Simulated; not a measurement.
Consider the substitution at a C–Si bond: `C[SiH](F)CN` + `O=CO` → `COC=O` + `NC[SiH2]F`.

Computed with an electronic-structure code on PBE0-D4/def2-TZVP structures; ΔE is electronic, products minus reactants. CBS: MP2 limit from def2 TZ/QZ plus the TZ coupled-cluster correction, frozen cores. This one scheme is used for every species. Functionals use def2-TZVPP. B3LYP here is the variant with VWN-RPA as its local correlation; programs differ in this. One conformer a species, not always the lowest.

```tsv
level	ΔE (kJ/mol)
PBE0-D4	96.5
B2PLYP	89.3
PBE	92.3
B3LYP	86.3
HF/def2-TZVPP	79.9
CCSD/def2-TZVPP	91.3
HF/def2-QZVPP	79.1
CCSD/CBS(def2)	93.3
```

(1) What does CCSD(T)/CBS give? (Best estimate.)

Largest T1 diagnostic among the species: 0.016.

Results:

(1) The program gave: +93.6 kJ/mol. The listed levels differ from it by 2.9, -4.3, -1.3, -7.3, -13.7, -2.3, -14.5, -0.3 kJ/mol.

In def2-TZVPP, CCSD(T) changes the Hartree–Fock value by +11.6 kJ/mol (the triples alone add +0.3 kJ/mol) and MP2 changes it by +16.9 kJ/mol. The D4 term adds +3.4 kJ/mol with B3LYP and +2.1 kJ/mol with PBE0; it sums over pairs of atoms, weighted by their polarisabilities, and B3LYP, whose exchange is more repulsive, gets the larger term.

CCSD(T)/CBS has its own doubt, a few kJ/mol and more with outer-core shells, so smaller differences from it don't rank the levels.

Wall times of runs on species here (5 to 13 atoms): PBE0-D4/def2-TZVPP single point (4 runs), 1.6 to 3.9 s each on 2 to 4 threads; CCSD(T)/def2-QZVPP single point, 8 min on 2 threads. They ran on AMD EPYC or Arm Neoverse V1 (where recorded). Some hosts were shared, so the times are rough. The program was a development build.
